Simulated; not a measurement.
The numbers below are computed, except where a source is named.
Problem. Excited configurations of Ra2+: one electron is placed in a higher orbital outside [Hg] 6p5. The ground configuration is [Rn]. Code: a radial shooting solver on a logarithmic mesh with Libxc functionals. Model: non-relativistic Kohn-Sham, PBE, spin-unpolarised, spherical densities, point nucleus; relativity is left out, which matters for an element this heavy. Excitation = E - E(ground); binding = E(ion) - E, where the ion is the core of charge +3; n* = 3/sqrt(2 binding) in atomic units, and the quantum defect is n - n*.

outer orbital  excitation (eV)  binding (eV)     n*  quantum defect  eigenvalue (eV)  <r> (bohr)
5f                      16.369        16.938  2.689           2.311          -11.390       1.864
6d                      15.809        17.498  2.645           3.355          -13.764       2.935
6f                      25.716         7.591  4.016           1.984           -6.055       6.185
7p                      20.702        12.604  3.117           3.883          -10.532       4.806
7d                      24.649         8.658  3.761           3.239           -7.243       6.437
7f                      28.241         5.066  4.917           2.083           -4.210       10.47

Estimate the row for 7s.

Solution. excitation (eV) 17.808; binding (eV) 15.499; n* 2.811; quantum defect 4.189; eigenvalue (eV) -12.996; <r> (bohr) 4.159. The Delta-SCF ionisation energy is 33.307 eV (NIST Atomic Spectra Database: 31 eV, theoretical). Self-interaction in the functional shifts the binding energies and quantum defects, so they are the method's values and not measured ones. Relativity is left out here, which matters for elements this heavy. Spin polarisation and multiplet splitting are left out, so open shells lie too high by an amount that depends on their filling.

Beside tabulated values, note that spin-unpolarised runs miss the spin-polarisation part of the exchange energy of open shells.

Run times: 9 timed runs behind this took 0.13 to 0.15 s of wall time each (median 0.14 s), on one thread (processor not recorded).
